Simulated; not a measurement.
Neutral selenium, 34 electrons, occupied as [Ar] 3d10 4s2 4p4.

All-electron calculation, Dirac Kohn-Sham, PBE, spin-unpolarised, spherical densities, point nucleus; open shells fill j = l - 1/2 first. Program: a radial shooting solver on a logarithmic mesh with Libxc functionals.

Energy parts (eV):
part                       energy
total                  -66126.940
kinetic                 67712.635
electron-nucleus      -159666.978
Hartree                 28219.413
exchange-correlation    -2392.010

Orbitals (lengths in bohr, moments of r in powers of bohr; <r^-3> diverges for s and p1/2):
\begin{tabular}{lrrrrr}
orbital & occ. & eigenvalue (eV) & <r^-3> & <r> & <1/r> \\ \hline
1s1/2 & 2 & -12500.87 & - & 0.04408 & 34.56 \\
2s1/2 & 2 & -1606.362 & - & 0.1957 & 7.685 \\
2p1/2 & 2 & -1441.015 & - & 0.1685 & 7.650 \\
2p3/2 & 4 & -1399.255 & 1177 & 0.1723 & 7.414 \\
3s1/2 & 2 & -213.3321 & - & 0.5739 & 2.499 \\
3p1/2 & 2 & -156.7952 & - & 0.5824 & 2.378 \\
3p3/2 & 4 & -150.9227 & 167.0 & 0.5930 & 2.321 \\
3d3/2 & 4 & -53.5433 & 20.39 & 0.6281 & 2.040 \\
3d5/2 & 6 & -52.6489 & 19.75 & 0.6325 & 2.025 \\
4s1/2 & 2 & -17.2257 & - & 1.797 & 0.7380 \\
4p1/2 & 2 & -6.7203 & - & 2.271 & 0.5819 \\
4p3/2 & 2 & -6.3464 & 10.64 & 2.323 & 0.5680 \\
\end{tabular}

The highest occupied level is 4p3/2 at -6.346 eV. Summed over all electrons, <r^2> = 40.93 bohr^2, which gives a Langevin (diamagnetic) susceptibility term of -32.4 x 10^-6 cm^3/mol. For comparison, the ionisation energy in NIST's Atomic Spectra Database is 9.752 eV (measured). In exact Kohn-Sham theory the highest level is minus the ionisation energy, but local and semilocal functionals leave it too shallow, through self-interaction and a potential that decays too fast; potentials with the right tail come closer.

Beside tabulated values, note that spin-unpolarised runs miss the spin-polarisation part of the exchange energy of open shells.

The calculation behind this took 0.15 s of wall time on one thread (processor not recorded).
